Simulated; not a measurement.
The lawrencium ion Lr24+, configuration [Xe] 4f14 5d10 6s1 (not the ground configuration). Method: Dirac Kohn-Sham, exchange-only LDA, spin-unpolarised, spherical densities, finite nucleus; Fermi nuclear charge, rms radius 5.95 fm (estimated from 0.836 A^(1/3) + 0.57 fm); computed with a radial shooting solver on a logarithmic mesh with Libxc functionals.

Normalised radial functions P(r) = r R(r) (large component), r in bohr:

| r | 5p1/2 | 5d3/2 |
|---|---|---|
| 0.002218 | 0.1096 | 0.0009 |
| 0.002541 | 0.1235 | 0.0012 |
| 0.002935 | 0.1404 | 0.0017 |
| 0.003362 | 0.1585 | 0.0023 |
| 0.003852 | 0.1791 | 0.0031 |
| 0.004413 | 0.2023 | 0.0042 |
| 0.005097 | 0.2299 | 0.0059 |
| 0.005839 | 0.2590 | 0.0080 |
| 0.00669 | 0.2910 | 0.0109 |
| 0.007665 | 0.3256 | 0.0149 |
| 0.008781 | 0.3622 | 0.0203 |
| 0.01014 | 0.4019 | 0.0281 |
| 0.01162 | 0.4387 | 0.0381 |
| 0.01331 | 0.4724 | 0.0515 |
| 0.01525 | 0.4998 | 0.0692 |
| 0.01747 | 0.5167 | 0.0924 |
| 0.02018 | 0.5175 | 0.1242 |
| 0.02312 | 0.4960 | 0.1625 |
| 0.02649 | 0.4469 | 0.2100 |
| 0.03035 | 0.3648 | 0.2672 |
| 0.03477 | 0.2466 | 0.3337 |
| 0.04015 | 0.0828 | 0.4121 |
| 0.046 | -0.1015 | 0.4892 |
| 0.0527 | -0.2999 | 0.5618 |
| 0.06038 | -0.4891 | 0.6191 |
| 0.06917 | -0.6379 | 0.6472 |
| 0.07989 | -0.7119 | 0.6270 |
| 0.09153 | -0.6688 | 0.5449 |
| 0.1049 | -0.4962 | 0.3908 |
| 0.1201 | -0.1999 | 0.1650 |
| 0.1376 | 0.1813 | -0.1165 |
| 0.159 | 0.5954 | -0.4357 |
| 0.1821 | 0.8942 | -0.7015 |
| 0.2086 | 1.0046 | -0.8686 |
| 0.239 | 0.8631 | -0.8802 |
| 0.2739 | 0.4673 | -0.7033 |
| 0.3163 | -0.1499 | -0.3186 |
| 0.3624 | -0.7835 | 0.1749 |
| 0.4151 | -1.3129 | 0.7011 |
| 0.4756 | -1.6181 | 1.1519 |
| 0.5493 | -1.6440 | 1.4447 |
| 0.6293 | -1.4267 | 1.4989 |
| 0.721 | -1.0752 | 1.3516 |
| 0.826 | -0.7032 | 1.0685 |
| 0.9464 | -0.3961 | 0.7391 |
| 1.093 | -0.1806 | 0.4282 |
| 1.252 | -0.0713 | 0.2175 |
| 1.435 | -0.0230 | 0.0926 |
| 1.644 | -0.0059 | 0.0323 |
| 1.883 | -0.0012 | 0.0090 |
| 2.175 | -0.0001 | 0.0018 |
| 2.491 | 0.0000 | 0.0003 |
| 2.854 | 0.0000 | 0.0000 |

5p1/2: eigenvalue -980.35 eV, 3 radial nodes at r = 0.0428, 0.129, 0.306 bohr, <r> = 0.534 bohr, 90 % of the charge inside 0.754 bohr. 5d3/2: eigenvalue -719.66 eV, 2 radial nodes at r = 0.130, 0.346 bohr, <r> = 0.632 bohr, 90 % of the charge inside 0.900 bohr.

Timing: the calculation behind this took 0.23 s on one thread (processor not recorded).
